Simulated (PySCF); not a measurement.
The aim was a calculation of C₄H₈O, charge -1, doublet, geometry from GFN2-xTB (a state made from the parent by changing its charge; the spin is typed, not shown lowest) with PySCF with HF/6-31G.

Input for PySCF:
```python
from pyscf import gto, scf

mol = gto.M(
    atom='''
C     1.78961599    0.60736958   -0.17748394
C     0.83687665   -0.34322829    0.59332128
C    -0.58541582   -0.38553588    0.07362693
C    -1.39502047    0.86673936    0.36964007
O    -0.89798397   -1.15020039   -0.94666593
H     2.81531475    0.56084048    0.20651815
H     1.43981338    1.63570368   -0.09572943
H     1.79655170    0.32960226   -1.22911063
H     1.25994249   -1.35235154    0.53257493
H     0.84422670   -0.03288688    1.65148385
H    -1.07546360    1.76392033   -0.20111875
H    -1.32979246    1.13260053
H    -2.44305919    0.69210567    0.12012437
''',
    basis='6-31g',
    charge=-1,
    spin=1,
    verbose=4,
)

mf = scf.UHF(mol)
mf.kernel()
```

It wrote (shortened):

```
Traceback (most recent call last):
  File "input.py", line 3, in <module>
  File "site-packages/pyscf/gto/mole.py", line 119, in M
  File "site-packages/pyscf/gto/mole.py", line 2558, in build
  File "site-packages/pyscf/gto/mole.py", line 394, in format_atom
  File "site-packages/pyscf/gto/mole.py", line 394, in <listcomp>
  File "site-packages/pyscf/gto/mole.py", line 372, in str2atm
ValueError: Coordinates error in H    -1.32979246    1.13260053
```

### Question
Diagnose this run.

### Answer
The z coordinate of atom 12 was lost. The program stops before any SCF cycle: `ValueError: Coordinates error in H    -1.32979246    1.13260053`. Mend: give three coordinates.
```diff
-H    -1.32979246    1.13260053
+H    -1.32979246    1.13260053    1.43395894
```
The mended run converges to -230.81323 Eh.
